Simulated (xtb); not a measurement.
C6H4Cl, charge +1, singlet, geometry from GFN2-xTB (a state made from the parent by changing its charge); GFN2-xTB with GBSA(thf) in xtb.

Here is a job for xtb.
```
$ xtb mol.xyz --gfn 2 --chrg 1 --gbsa thf --json

# file mol.xyz
11

Cl     1.93825069     1.04882747     0.02645322
C      0.45458217     0.24089651     0.00614659
C      0.46445102    -1.19249117    -0.00999275
C     -0.76461497    -1.66688391    -0.02461017
C     -2.01873151    -1.25018804    -0.02933668
C     -1.96135740     0.16892572    -0.01285265
C     -0.78457867     0.88006295     0.00404910
H      1.38960991    -1.74343539    -0.00926089
H     -2.94210276    -1.79994508    -0.04250556
H     -2.92020087     0.67064053    -0.01439491
H     -0.81607190     1.96074060     0.01603603
```

What the program printed (banner, timings and long lists left out):

```
   ID    Z sym.   atoms
    1   17 Cl     1
    2    6 C      2-7
    3    1 H      8-11

           -------------------------------------------------
          |                Calculation Setup                |
           -------------------------------------------------

           -------------------------------------------------
          |                 G F N 2 - x T B                 |
           -------------------------------------------------

      * Solvation model:               GBSA
        Solvent                        thf
        Parameter file                 internal GFN2-xTB/GBSA
        Dielectric constant                7.6000E+00
        Reference state                gsolv [1 M gas/solution]
        Free energy shift                  3.3994E-03 Eh       2.1331E+00 kcal/mol
        Temperature                        2.9815E+02 K
        Density                            8.8300E-01 kg/L
        Solvent mass                       7.2106E+01 g/mol
        Interaction kernel             Still
        Born radius scaling (c1)           1.5128E+00
        Born radii integrator          GBOBC
        Born offset                        6.0704E-04 a0       1.1471E-03 AA
        H-bond correction              true
        Ion screening                  false
        Surface tension                    1.0000E-05 Eh       1.5569E+01 dyn/cm
        Grid points                               230 per atom

          ...................................................
          :                      SETUP                      :
          :.................................................:
          :  # basis functions                  38          :
          :  # atomic orbitals                  37          :
          :  # shells                           19          :
          :  # electrons                        34          :
          :  max. iterations                   250          :
          :  Hamiltonian                  GFN2-xTB          :
          :  restarted?                      false          :
          :  GBSA solvation                   true          :
          :  PC potential                    false          :
          :  electronic temp.          300.0000000     K    :
          :  accuracy                    1.0000000          :
          :  -> integral cutoff          0.2500000E+02      :
          :  -> integral neglect         0.1000000E-07      :
          :  -> SCF convergence          0.1000000E-05 Eh   :
          :  -> wf. convergence          0.1000000E-03 e    :
          :  Broyden damping             0.4000000          :
          :  net charge                          1          :
          :  unpaired electrons                  0          :
          ...................................................

 iter      E             dE          RMSdq      gap      omega  full diag
   1    -19.2225296 -0.192225E+02  0.697E+00    2.17       0.0  T
   2    -19.2274600 -0.493036E-02  0.403E+00    0.92       1.0  T
   3    -19.1819003  0.455597E-01  0.330E+00    2.49       1.0  T
   4    -19.2665393 -0.846390E-01  0.479E-01    1.42       1.0  T
   5    -19.2682149 -0.167558E-02  0.284E-01    1.49       1.0  T
   6    -19.2684245 -0.209554E-03  0.207E-01    1.45       1.0  T
   7    -19.2685758 -0.151326E-03  0.142E-01    1.43       1.0  T
   8    -19.2686048 -0.290612E-04  0.109E-01    1.44       1.0  T
   9    -19.2686623 -0.574759E-04  0.459E-02    1.46       1.0  T
  10    -19.2686749 -0.125480E-04  0.200E-02    1.46       1.5  T
  11    -19.2686767 -0.187698E-05  0.894E-03    1.46       3.4  T
  12    -19.2686769 -0.175456E-06  0.262E-03    1.46      11.5  T
  13    -19.2686769 -0.377107E-08  0.167E-03    1.46      18.1  T
  14    -19.2686769 -0.147193E-07  0.735E-04    1.46      41.0  T
  15    -19.2686769 -0.114105E-08  0.566E-04    1.46      53.3  T

   *** convergence criteria satisfied after 15 iterations ***

         :::::::::::::::::::::::::::::::::::::::::::::::::::::
         ::                     SUMMARY                     ::
         :::::::::::::::::::::::::::::::::::::::::::::::::::::
         :: total energy             -18.959568650859 Eh    ::
         :: total w/o Gsasa/hb       -18.944285772425 Eh    ::
         :: gradient norm              0.012096876995 Eh/a0 ::
         :: HOMO-LUMO gap              1.462203870418 eV    ::
         ::.................................................::
         :: SCC energy               -19.268670854880 Eh    ::
         :: -> isotropic ES            0.109849790823 Eh    ::
         :: -> anisotropic ES         -0.027538229881 Eh    ::
         :: -> anisotropic XC          0.010111202765 Eh    ::
         :: -> dispersion             -0.008002976452 Eh    ::
         :: -> Gsolv                  -0.086119484879 Eh    ::
         ::    -> Gelec               -0.070836606446 Eh    ::
         ::    -> Gsasa               -0.012269615451 Eh    ::
         ::    -> Ghb                 -0.006412628040 Eh    ::
         ::    -> Gshift               0.003399365057 Eh    ::
         :: repulsion energy           0.309102204021 Eh    ::
         :: add. restraining           0.000000000000 Eh    ::
         :: total charge               1.000000000000 e     ::
         :::::::::::::::::::::::::::::::::::::::::::::::::::::

           -------------------------------------------------
          |                Property Printout                |
           -------------------------------------------------

    * Orbital Energies and Occupations

         #    Occupation            Energy/Eh            Energy/eV
      -------------------------------------------------------------
         1        2.0000           -1.1108723             -30.2284
       ...           ...                  ...                  ...
         5        2.0000           -0.6666361             -18.1401
         6        2.0000           -0.6595009             -17.9459
         7        2.0000           -0.6095948             -16.5879
         8        2.0000           -0.5991618             -16.3040
         9        2.0000           -0.5915423             -16.0967
        10        2.0000           -0.5767250             -15.6935
        11        2.0000           -0.5621758             -15.2976
        12        2.0000           -0.5347576             -14.5515
        13        2.0000           -0.5338505             -14.5268
        14        2.0000           -0.5205066             -14.1637
        15        2.0000           -0.5039752             -13.7139
        16        2.0000           -0.4845068             -13.1841
        17        2.0000           -0.4658728             -12.6770 (HOMO)
        18                         -0.4121377             -11.2148 (LUMO)
        19                         -0.3283214              -8.9341
        20                         -0.3040421              -8.2734
        21                         -0.1862226              -5.0674
        22                         -0.1745660              -4.7502
        23                         -0.0498059              -1.3553
        24                         -0.0433045              -1.1784
        25                         -0.0431890              -1.1752
        26                         -0.0281894              -0.7671
        27                          0.0451086               1.2275
        28                          0.0886943               2.4135
       ...                                ...                  ...
        37                          0.7192509              19.5718
      -------------------------------------------------------------
                  HL-Gap            0.0537350 Eh            1.4622 eV
             Fermi-level           -0.4390053 Eh          -11.9459 eV

     #   Z          covCN         q      C6AA      α(0)
     1  17 Cl       0.963    -0.027   100.019    15.300
     2   6 C        2.944     0.149    24.762     8.161
     3   6 C        2.947    -0.018    28.460     8.750
     4   6 C        2.194     0.135    27.263     8.448
     5   6 C        2.899    -0.005    28.152     8.700
     6   6 C        3.051    -0.007    28.140     8.700
     7   6 C        2.935    -0.041    29.008     8.833
     8   1 H        0.926     0.218     1.011     1.572
     9   1 H        0.926     0.212     1.041     1.596
    10   1 H        0.925     0.203     1.084     1.628
    11   1 H        0.926     0.181     1.202     1.714

 Mol. C6AA /au·bohr⁶  :       2086.810361
 Mol. C8AA /au·bohr⁸  :      61788.602352
 Mol. α(0) /au        :         73.402238

Wiberg/Mayer (AO) data.
largest (>0.10) Wiberg bond orders for each atom

 ---------------------------------------------------------------------------
     #   Z sym  total        # sym  WBO       # sym  WBO       # sym  WBO
 ---------------------------------------------------------------------------
     1  17 Cl   1.339 --     2 C    1.066
     2   6 C    3.914 --     7 C    1.390     3 C    1.206     1 Cl   1.066
                             5 C    0.127
     3   6 C    3.958 --     4 C    1.639     2 C    1.206     8 H    0.883
                             6 C    0.135
     4   6 C    3.777 --     3 C    1.639     5 C    1.612     6 C    0.138
     5   6 C    3.950 --     4 C    1.612     6 C    1.227     9 H    0.899
                             2 C    0.127
     6   6 C    3.949 --     7 C    1.497     5 C    1.227    10 H    0.889
                             4 C    0.138     3 C    0.135
     7   6 C    3.972 --     6 C    1.497     2 C    1.390    11 H    0.912
     8   1 H    0.952 --     3 C    0.883
     9   1 H    0.953 --     5 C    0.899
    10   1 H    0.959 --     6 C    0.889
    11   1 H    0.967 --     7 C    0.912
 ---------------------------------------------------------------------------

Topologies differ in total number of bonds
Writing topology from bond orders to xtbtopo.mol

molecular dipole:
                 x           y           z       tot (Debye)
 q only:       -2.078      -0.939      -0.026
   full:       -1.444      -0.810      -0.020       4.208
molecular quadrupole (traceless):
                xx          xy          yy          xz          yz          zz
 q only:       10.085       0.354       1.447       0.167       0.150     -11.532
  q+dip:       14.286       3.053       2.210       0.266       0.235     -16.496
   full:       11.933       3.436       2.201       0.235       0.211     -14.134

           -------------------------------------------------
          | TOTAL ENERGY              -18.959568650859 Eh   |
          | GRADIENT NORM               0.012096876995 Eh/α |
          | HOMO-LUMO GAP               1.462203870418 eV   |
           -------------------------------------------------

normal termination of xtb
```
